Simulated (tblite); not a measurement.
Species: C7H8NO2 (charge -1).
SMILES with atom numbers: `[CH2:1]=[C:2]([CH2:3][CH3:4])[C@@H:5]([C:6]#[N:7])[C:8](=[O:9])[O-:10]` (hydrogens: H11, H12 on C1; H13, H14 on C3; H15, H16, H17 on C4; H18 on C5)
Bond orders are those of one Lewis drawing.

Computed with GFN2-xTB (tblite), gas phase: L-BFGS steps from a force-field or distance-geometry start until the largest atomic force falls under 0.01 eV/Å.

The end geometry, which sets the zero of energy:
```
atom  x, y, z in Å
C1     -0.4567   -1.7263   -0.9696
C2     -0.1063   -0.6323   -0.2952
C3     -1.0872    0.0889    0.5877
C4     -1.7551    1.2553   -0.1419
C5      1.2745   -0.1077   -0.3303
C6      1.4277    1.2936   -0.3817
N7      1.6056    2.4324   -0.4232
C8      2.0554   -0.6036    1.1234
O9      1.4999   -0.2326    2.1366
O10     3.0468   -1.2623    0.8810
H11    -1.4490   -2.1437   -0.8949
H12     0.2358   -2.2565   -1.6032
H13    -0.5506    0.4574    1.4645
H14    -1.8585   -0.6121    0.9224
H15    -2.4844    1.7408    0.5057
H16    -2.2669    0.8987   -1.0360
H17    -1.0128    1.9916   -0.4395
H18     1.8731   -0.5753   -1.1174
```

**Question.** These geometries come from the run, each turned onto the end geometry. Order them by energy, lowest first.
A.
```
atom  x, y, z in Å
C1     -0.4858   -1.7477   -0.9456
C2     -0.1327   -0.6450   -0.2853
C3     -1.1182    0.0806    0.5890
C4     -1.7355    1.2833   -0.1238
C5      1.2503   -0.1321   -0.3384
C6      1.4419    1.2633   -0.4176
N7      1.6866    2.3875   -0.4961
C8      2.0820   -0.5767    1.1182
O9      1.4164   -0.4466    2.1247
O10     3.2116   -0.9421    0.8740
H11    -1.4777   -2.1680   -0.8693
H12     0.2120   -2.2844   -1.5690
H13    -0.6100    0.4187    1.4918
H14    -1.9192   -0.6074    0.8691
H15    -2.5279    1.7194    0.4859
H16    -2.1625    0.9757   -1.0791
H17    -0.9798    2.0420   -0.3170
H18     1.8398   -0.6142   -1.1231
```
B.
```
atom  x, y, z in Å
C1     -0.4506   -1.8091   -1.0553
C2     -0.1588   -0.7212   -0.3445
C3     -1.1938   -0.0831    0.5375
C4     -1.5608    1.3402    0.1267
C5      1.2227   -0.1732   -0.3399
C6      1.3716    1.1766   -0.7377
N7      1.5556    2.2597   -1.0891
C8      1.9558   -0.2992    1.1933
O9      1.2872    0.1156    2.1208
O10     3.0584   -0.8064    1.1076
H11    -1.4296   -2.2622   -1.0299
H12     0.2749   -2.2922   -1.6897
H13    -0.7858   -0.0520    1.5508
H14    -2.0909   -0.7093    0.5324
H15    -2.3426    1.7356    0.7733
H16    -1.9111    1.3814   -0.9037
H17    -0.6916    1.9816    0.2130
H18     1.8807   -0.7766   -0.9772
```
C.
```
atom  x, y, z in Å
C1     -0.4189   -1.7642   -1.0877
C2     -0.0941   -0.6996   -0.3284
C3     -1.1864   -0.1475    0.5140
C4     -1.5066    1.3033    0.2031
C5      1.2933   -0.1509   -0.3038
C6      1.3454    1.2109   -0.8093
N7      1.4122    2.3044   -1.2197
C8      1.9008   -0.2082    1.0481
O9      2.0513    0.8792    1.6605
O10     2.2818   -1.4208    1.6456
H11    -1.4125   -2.1702   -1.1047
H12     0.3386   -2.2263   -1.7220
H13    -0.9010   -0.2768    1.5917
H14    -2.1149   -0.7552    0.3483
H15    -2.4742    1.5199    0.7574
H16    -1.7439    1.4672   -0.8510
H17    -0.6974    1.9630    0.5959
H18     1.9178   -0.8219   -0.9497
```
D.
```
atom  x, y, z in Å
C1     -0.4028   -1.7538   -1.0858
C2     -0.1068   -0.7209   -0.3412
C3     -1.1922   -0.1501    0.5243
C4     -1.5197    1.3139    0.2193
C5      1.2907   -0.1595   -0.3328
C6      1.3508    1.2366   -0.8192
N7      1.4135    2.2643   -1.2077
C8      1.9398   -0.2555    1.1412
O9      2.0469    0.8619    1.6508
O10     2.2495   -1.3484    1.5977
H11    -1.4134   -2.1712   -1.1046
H12     0.3322   -2.2282   -1.7178
H13    -0.9056   -0.2703    1.5805
H14    -2.1063   -0.7478    0.3488
H15    -2.4581    1.5257    0.7476
H16    -1.7345    1.4683   -0.8518
H17    -0.7068    1.9585    0.5850
H18     1.9141   -0.8171   -0.9459
```
E.
```
atom  x, y, z in Å
C1     -0.3813   -1.7968   -1.1317
C2     -0.1290   -0.7245   -0.3834
C3     -1.1790   -0.1485    0.5291
C4     -1.5124    1.3141    0.2336
C5      1.2273   -0.1074   -0.3528
C6      1.2993    1.2182   -0.8391
N7      1.4239    2.2719   -1.2878
C8      1.8562   -0.2363    1.2184
O9      1.8972    0.7981    1.8554
O10     2.1861   -1.3835    1.4625
H11    -1.3416   -2.2929   -1.1108
H12     0.3700   -2.2366   -1.7694
H13    -0.7914   -0.2202    1.5494
H14    -2.0905   -0.7550    0.4648
H15    -2.4009    1.6057    0.7949
H16    -1.6999    1.4627   -0.8305
H17    -0.6764    1.9445    0.5244
H18     1.9336   -0.7071   -0.9387
```

**Answer.** A (0.020 eV), B (0.063 eV), E (0.176 eV), D (0.639 eV), C (1.499 eV).

In the order of the answer:

```json
{"step": "113", "E above end (eV)": "0.020", "largest force (eV/Å)": "0.17", "rms force component (eV/Å)": "0.047", "rms distance from end (Å)": "0.122", "rms bond change (Å)": "0.003", "bond most changed (Å)": "C5–C8 +0.012"}
{"step": "76", "E above end (eV)": "0.063", "largest force (eV/Å)": "0.08", "rms force component (eV/Å)": "0.028", "rms distance from end (Å)": "0.407", "rms bond change (Å)": "0.005", "bond most changed (Å)": "C5–C8 -0.019"}
{"step": "22", "E above end (eV)": "0.176", "largest force (eV/Å)": "0.14", "rms force component (eV/Å)": "0.052", "rms distance from end (Å)": "0.613", "rms bond change (Å)": "0.007", "bond most changed (Å)": "C5–C8 -0.026"}
{"step": "1", "E above end (eV)": "0.639", "largest force (eV/Å)": "8.59", "rms force component (eV/Å)": "1.563", "rms distance from end (Å)": "0.638", "rms bond change (Å)": "0.036", "bond most changed (Å)": "C5–C8 -0.110"}
{"step": "0", "E above end (eV)": "1.499", "largest force (eV/Å)": "7.67", "rms force component (eV/Å)": "1.584", "rms distance from end (Å)": "0.645", "rms bond change (Å)": "0.078", "bond most changed (Å)": "C5–C8 -0.240"}
```

The cost below is that of the whole relaxation. On one thread of an Intel Xeon, shared host, this took 1.5 s of wall time.
